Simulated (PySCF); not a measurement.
**[Ra(H2S)2]2+ at several levels of theory**

Computed with PySCF 2.14.0 (density fitting, no spin-orbit coupling) at the geometry relaxed with B3LYP:

```xyz
7
[Ra(H2S)2]2+ (singlet)
Ra    0.0000    0.0000    0.0000
S     0.0000   -0.0173    3.4020
H     0.9967    0.7754    3.8701
H    -0.9967    0.7754    3.8701
S     0.0000    0.0173   -3.4020
H     0.9967   -0.7754   -3.8701
H    -0.9967   -0.7754   -3.8701
```

```tsv
level	basis	state	HOMO (eV)	gap (eV)	charge on Ra1 (e)	dipole about the centre of mass (D)	largest force component (eV/Å)
B3LYP	Ra CRENBL with ECP78, S def2-SVP, H def2-SVP	singlet	-15.36	5.03	1.61	0.00	0.00
TPSSh	the same	singlet	-15.03	4.86	1.64	0.00	0.06
BP86	the same	singlet	-14.51	3.95	1.60	0.00	0.34
r2SCAN	the same	singlet	-14.69	4.85	1.66	0.00	0.07
PBE0	the same	singlet	-15.65	5.66	1.64	0.00	0.08
B3LYP	Ra cc-pVDZ-X2C, S x2c-SVPall, H x2c-SVPall	singlet	-15.38	4.83	1.49	0.00	0.09
```

Charges are Mulliken's, which hang on the basis. The relaxation used the grid (50, 194), these runs (75, 302) or, all-electron (x2c bases, spin-free X2C Hamiltonian), (99, 590).

What does B3LYP with Ra CRENBL with ECP78, S def2-TZVP, H def2-TZVP give here?

state singlet, HOMO (eV) -15.42, gap (eV) 5.11, charge on Ra1 (e) 1.72, dipole about the centre of mass (D) 0.00, largest force component (eV/Å) 0.22. Time: 9.8 s on 2 threads of Intel(R) Xeon(R) Platinum 8259CL CPU @ 2.50GHz (Skylake/Cascade Lake), with other jobs on the host, from free ions and atoms.

In the first row's basis the gap widens with exact exchange: 3.9 to 4.9 eV for BP86, r2SCAN (none); 4.9 to 5.7 eV for TPSSh, B3LYP, PBE0 (a fixed share).

A frequency check found unstable modes (2, the lowest at -15 cm⁻¹), so the relaxed geometry is a saddle point, or these are noise.
